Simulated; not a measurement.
Species: At. Configuration: [Hg] 6p5.

Method: Dirac Kohn-Sham, PBE, spin-unpolarised, spherical densities, point nucleus; open shells are shared between the two j in proportion to 2j + 1; computed with a radial shooting solver on a logarithmic mesh with Libxc functionals.

Energy parts (eV):
part                       energy
total                  -623892.82
kinetic                 736935.40
electron-nucleus      -1587870.27
Hartree                 238354.03
exchange-correlation    -11311.98

Orbitals (lengths in bohr, moments of r in powers of bohr; r(max) is where P^2 peaks; r(90%) holds 90 % of the orbital's charge):
orbital	occ.	eigenvalue (eV)	<r^4>	r(max)	r(90%)	small-component weight
1s1/2	2	-95758.26	2.949e-07	0.009289	0.0281	1.06e-01
2s1/2	2	-17342.67	0.00004160	0.05453	0.100	2.47e-02
2p1/2	2	-16674.23	0.00002434	0.03964	0.0872	2.48e-02
2p3/2	4	-14073.47	0.00004102	0.04771	0.0995	2.15e-02
3s1/2	2	-4230.486	0.001493	0.1535	0.244	8.35e-03
3p1/2	2	-3928.558	0.001286	0.1428	0.235	8.30e-03
3p3/2	4	-3342.237	0.001886	0.1590	0.259	7.36e-03
3d3/2	4	-2852.353	0.001222	0.1231	0.233	7.25e-03
3d5/2	6	-2729.113	0.001368	0.1275	0.240	7.00e-03
4s1/2	2	-996.1632	0.03192	0.3439	0.520	2.92e-03
4p1/2	2	-863.8159	0.03331	0.3409	0.527	2.82e-03
4p3/2	4	-717.4000	0.04774	0.3733	0.576	2.46e-03
4d3/2	4	-503.3757	0.05337	0.3632	0.595	2.26e-03
4d5/2	6	-476.0842	0.05925	0.3729	0.611	2.17e-03
4f5/2	6	-197.2202	0.07889	0.3255	0.653	1.81e-03
4f7/2	8	-190.7271	0.08334	0.3298	0.662	1.78e-03
5s1/2	2	-185.7170	0.6927	0.7371	1.12	8.35e-04
5p1/2	2	-138.4965	0.8976	0.7677	1.20	7.46e-04
5p3/2	4	-108.6895	1.334	0.8422	1.32	6.29e-04
5d3/2	4	-41.7000	3.156	0.9501	1.64	4.41e-04
5d5/2	6	-37.7883	3.635	0.9780	1.70	4.15e-04
6s1/2	2	-19.2369	28.43	1.716	2.84	1.50e-04
6p1/2	1.66667	-8.8528	69.01	1.983	3.54	9.93e-05
6p3/2	3.33333	-5.8905	130.8	2.260	4.15	7.24e-05

The highest occupied level is 6p3/2 at -5.891 eV. The density falls to 0.001 e/bohr^3 at r = 4.67 bohr.

Run time: the run behind this needed 0.18 s of wall time on one thread (processor not recorded).
